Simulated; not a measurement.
Molecule: C₂H₁₀Si₂, charge 0, multiplicity 1. 
Coordinates optimised at B3LYP-D3(BJ)/def2-TZVP:
```
C
H 1 1.0945
H 1 1.0945 2 105.86
C 1 1.5423 2 110.33 3 -119.36
H 4 1.0945 1 110.33 2 180.00
H 4 1.0945 5 105.86 1 -119.36
Si 1 1.8824 2 108.49 3 116.27
H 7 1.4839 1 111.28 2 -57.28
H 7 1.4840 8 108.74 1 -121.17
H 7 1.4840 8 108.74 9 -117.67
Si 4 1.8824 5 108.49 6 -116.27
H 11 1.4839 4 111.28 5 57.28
H 11 1.4840 12 108.74 4 121.17
H 11 1.4840 12 108.74 13 117.67
```
Charge 0, spin multiplicity 1.

Wanted: vertical ionisation energy (to the doublet state of charge +1; each state is the SCF solution reached for its spin), in eV. Valence correlation only, unless marked. UHF or UKS for open shells. Spin-orbit coupling is left out. No relativistic terms. Basis-set limits of correlation are two-point, X^-3; Hartree-Fock from the larger set. [CCSD(T)-MP2]/basis is that difference in the basis named.

```csv
level,program,vertical ionisation energy (eV)
HF/aug-cc-pV(T+d)Z,unnamed code,9.52
SVWN5/def2-TZVPD,unnamed code,9.74
B3LYP/def2-TZVPD,unnamed code,9.88
BHLYP/def2-TZVPD,unnamed code,10.01
CAM-B3LYP/def2-TZVPD,unnamed code,10.06
wB97M-V/def2-TZVPD,unnamed code,10.10
wB97X-V/def2-TZVPD,unnamed code,10.11
```

**Question.** Estimate the value at RI-MP2/CBS(aug-cc-pV(T+d)Z,aug-cc-pV(Q+d)Z)+[CCSD(T)-MP2]/aug-cc-pV(T+d)Z as computed with an electronic-structure code.

**Answer.** 10.25 eV
